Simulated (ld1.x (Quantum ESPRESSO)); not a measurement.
Transferability test, ultrasoft potential for Tc (Z = 43)

technetium (Tc), ultrasoft, made with ld1.x (Quantum ESPRESSO) 7.5 (PBEsol, fully relativistic). Core [Ar] 3d10 4s2, reference 4p6 4d5 5s0 5p0 (charge +2). Waves: 5s (bound, empty): rcut 2.20, rcutus 2.75 bohr; 5s channel at 1.85 Ry: rcut 2.20, rcutus 2.75 bohr; 4p (bound): rcut 1.50, rcutus 1.55 bohr; 5p (bound, empty): rcut 1.50, rcutus 1.55 bohr; 4d (bound): rcut 1.40, rcutus 1.55 bohr; 4d channel at -1.25 Ry: rcut 1.40, rcutus 1.55 bohr. Local part: all-electron potential smoothed inside 2.15 bohr (lloc = -1). Core correction: Bessel-smoothed model core inside 1.25 bohr. Augmentation charge: PSQ, inside the norm-conserving radii.

Open shells are filled in proportion to 2j + 1 (rel_dist='average').

Energies are relative to the spin-unpolarised reference configuration 4p6 4d5 5s0 5p0; without spin polarisation the order of configurations can differ from experiment.

```
valence configuration  charge  ΔE all-electron (eV)  error AE − PS (meV)
      4p6 4d5 5s2 5p0       0               -23.037                 +0.2
      4p6 4d5 5s1 5p0      +1               -14.840                 -0.5
      4p6 4d4 5s0 5p0      +3                28.687                  -24
      4p6 4d3 5s0 5p0      +4                70.692                 -139
      4p6 4d5 5s0 5p1      +1               -10.212                 -0.6
      4p6 4d5 5s0 5p2       0               -15.259                 -1.4
      4p6 4d4 5s2 5p1       0               -16.430                  +43
```

Levels in the configuration 4p6 4d4 5s0 5p0:

```json
{"level": "4p j=1/2", "all-electron (eV)": "-77.370", "pseudo (eV)": "-77.474"}
{"level": "4p j=3/2", "all-electron (eV)": "-74.341", "pseudo (eV)": "-74.562"}
{"level": "4d j=3/2", "all-electron (eV)": "-35.336", "pseudo (eV)": "-35.395"}
{"level": "4d j=5/2", "all-electron (eV)": "-34.987", "pseudo (eV)": "-35.045"}
```

These tests converged, but a pseudo level misses the all-electron one widely, so the file describes the atom poorly there or has found another state: 4p6 4d3 5s0 5p0: empty 5s by 4.9 eV (a node warning on the way).

Run time: the run behind this needed 3 s (wall time) on one thread (processor not recorded).
